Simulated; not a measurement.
Program: an electronic-structure code.

input.yaml

```yaml
accuracy: low
crystal:
  lattice:
    - [7.398, 0.0, 0.0]
    - [-3.699, 6.406856, 0.0]
    - [0.0, 0.0, 11.0]
  atoms:
    - { symbol: C, position: [0.00353917, 0.00501676, 0.06786591] }
    - { symbol: C, position: [0.21208501, 0.10969177, 0.07715382] }
    - { symbol: C, position: [-0.01070279, 0.33875573, 0.09358448] }
    - { symbol: C, position: [0.2203496, 0.44174071, 0.13427977] }
    - { symbol: C, position: [-0.00058, 0.67131159, 0.08146002] }
    - { symbol: C, position: [0.22210432, 0.78521609, 0.10648701] }
    - { symbol: C, position: [0.32764521, -0.00638059, 0.08783945] }
    - { symbol: C, position: [0.54903742, 0.11357834, 0.07072331] }
    - { symbol: C, position: [0.33477952, 0.33811623, 0.08361409] }
    - { symbol: C, position: [0.54637585, 0.44256678, 0.08184798] }
    - { symbol: C, position: [0.32597837, 0.67076611, 0.11886519] }
    - { symbol: C, position: [0.55027418, 0.77663625, 0.10730815] }
    - { symbol: C, position: [0.66563338, 0.00218672, 0.09778893] }
    - { symbol: C, position: [0.88034035, 0.10541764, 0.07908659] }
    - { symbol: C, position: [0.66641472, 0.32911678, 0.06750824] }
    - { symbol: C, position: [0.89170868, 0.4450284, 0.06919413] }
    - { symbol: C, position: [0.67189094, 0.67377322, 0.08678279] }
    - { symbol: C, position: [0.88286171, 0.77825015, 0.07411927] }
    - { symbol: H, position: [0.21712203, 0.42094516, 0.22482056], spin: 1.0 }
magnetization:
  spin_polarized: true
basis:
  ecutwfc: 420.0
kpoints:
  mp_grid: { grid: [2, 2, 1] }
hamiltonian:
  xc: pbe
  dispersion: d3bj
scf:
  occupations: { method: fermi_dirac, width: 0.02 }
  lower_state_search: "off"
  max_iter: 76
md:
  timestep: 0.5
  n_steps: 25
  ensemble: nvt_langevin
  temperature: 1350.0
  initial_velocities: maxwell_boltzmann
  seed: 503701
  pressure: 1.0
```

Launched with:

```bash
$ dft run input.yaml --threads 1 --pin off --max-ram 3072MiB --backend cpu --events-out ev --progress --plain --runs-dir out
```

Does this input run?

The program refused the input.

```
Error: invalid value for `md.pressure`: only applies to ensemble: npt_langevin — drop it or switch ensemble
```

The PBE-D3(BJ) dynamics run behind this (19 atoms in its input) lasted 0.03 s of wall time on one thread of Intel Xeon Platinum 8375C (Ice Lake). The host was shared, so the time is rough. The program was a development build.
